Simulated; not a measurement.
```yaml
crystal:
  periodic: [false, false, false]
  atoms:
    - {symbol: C, position_ang: [2.526003, 0.024344, 0.545864]}
    - {symbol: C, position_ang: [1.950895, 1.435794, 0.702059]}
    - {symbol: C, position_ang: [0.424659, 1.461507, 0.521474]}
    - {symbol: C, position_ang: [-0.173665, 0.105625, 0.877017]}
    - {symbol: C, position_ang: [-1.688500, 0.109484, 1.064838]}
    - {symbol: C, position_ang: [-2.468015, 0.179554, -0.238853]}
    - {symbol: C, position_ang: [-2.063114, -0.965835, -1.152578]}
    - {symbol: C, position_ang: [-0.569621, -0.914176, -1.424794]}
    - {symbol: C, position_ang: [0.281045, -0.941317, -0.156588]}
    - {symbol: C, position_ang: [1.766433, -0.751845, -0.517106]}
    - {symbol: H, position_ang: [3.588823, 0.079026, 0.294787]}
    - {symbol: H, position_ang: [2.468893, -0.513265, 1.498244]}
    - {symbol: H, position_ang: [2.215969, 1.827646, 1.688696]}
    - {symbol: H, position_ang: [2.418513, 2.104211, -0.027376]}
    - {symbol: H, position_ang: [0.172735, 1.715588, -0.513251]}
    - {symbol: H, position_ang: [-0.017353, 2.247988, 1.140430]}
    - {symbol: H, position_ang: [0.256154, -0.180003, 1.845253]}
    - {symbol: H, position_ang: [-1.968263, 0.935484, 1.727386]}
    - {symbol: H, position_ang: [-1.976668, -0.813184, 1.584536]}
    - {symbol: H, position_ang: [-2.274282, 1.133261, -0.744529]}
    - {symbol: H, position_ang: [-3.542242, 0.150372, -0.033223]}
    - {symbol: H, position_ang: [-2.620160, -0.927387, -2.093589]}
    - {symbol: H, position_ang: [-2.320954, -1.919337, -0.674027]}
    - {symbol: H, position_ang: [-0.347242, 0.006076, -1.980460]}
    - {symbol: H, position_ang: [-0.262945, -1.739395, -2.076593]}
    - {symbol: H, position_ang: [0.152556, -1.928380, 0.307094]}
    - {symbol: H, position_ang: [1.834921, -0.199454, -1.462698]}
    - {symbol: H, position_ang: [2.235437, -1.722378, -0.701996]}
basis:
  gaussian: {orbitals: def2-mTZVPP, final_grid: {core_spheres: 8, valence_spheres: 7, degree: 23}, point_charges: [{charge: 1.00, position_ang: [8.069, 0.932, -0.818]}]}
magnetization: {spin_polarized: true, initial_magnetization: 2}
hamiltonian: {xc: {name: HF}}
correlation: {active_space: {window: {electrons: 2, orbitals: 1}}}
output: {forces: true}
```

```sh
$ dft run in.yaml --threads 4 --pin off --events-out ev --progress --plain --max-ram 66560MiB --backend cuda --devices 0, --max-vram 37GiB
```

It prints (some lines left out):

```
Error: invalid value for `correlation.active_space`: it starts from restricted Hartree–Fock orbitals; set hamiltonian.xc: hf without magnetization.spin_polarized
```
